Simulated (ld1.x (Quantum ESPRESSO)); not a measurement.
**LDA (PZ) PAW dataset for holmium, fully relativistic all-electron reference.**

Ho (Z = 67), PAW, made with ld1.x (Quantum ESPRESSO) 7.5 (LDA (PZ), fully relativistic). Core [Kr] 4d10, reference 4f11 5s2 5p6 5d0 6s1.75 6p0.25. Waves: 5s (bound): rcut 1.70, rcutus 2.30 bohr; 6s (bound): rcut 1.70, rcutus 2.30 bohr; 5p (bound): rcut 2.45, rcutus 2.80 bohr; 6p (bound): rcut 2.45, rcutus 2.80 bohr; 5d (bound, empty): rcut 3.05, rcutus 3.90 bohr; 5d channel at 0.25 Ry: rcut 3.05, rcutus 3.90 bohr; 4f (bound): rcut 0.80, rcutus 1.05 bohr; 4f channel at 0.3 Ry: rcut 0.80, rcutus 1.05 bohr. Local part: all-electron potential smoothed inside 2.20 bohr (lloc = -2). Core correction: a·sin(br)/r model core inside 0.55 bohr. Augmentation charge: BESSEL, radius 0.90 bohr.

Open shells are filled in proportion to 2j + 1 (rel_dist='average').

All-electron outer shells of the reference configuration (LDA (PZ), scalar-relativistic, ld1.x):

| shell | level (eV) | outermost node (bohr) | outermost maximum (bohr) |
| --- | --- | --- | --- |
| 4p | -302.76 | 0.27 | 0.51 |
| 4d | -159.39 | 0.25 | 0.52 |
| 5s | -50.92 | 0.62 | 1.13 |
| 5p | -26.39 | 0.66 | 1.29 |
| 6s | -4.18 | 1.54 | 3.35 |
| 4f | -3.74 | – | 0.52 |
| 5d | -1.49 | 0.75 | 2.11 |
| 6p | -1.39 | 1.89 | 4.75 |

Results:

- Configuration tests: test run stopped at test 5 of 7 (negative rho), 1 before it not solved; not counted: 4f11 5s2 5p6 5d0 6s0 6p0 (solver errors, printed error -4312 eV)

The ghost test of this file was not conclusive.

Generation and tests took about 7.8 s on one core of a shared server CPU.
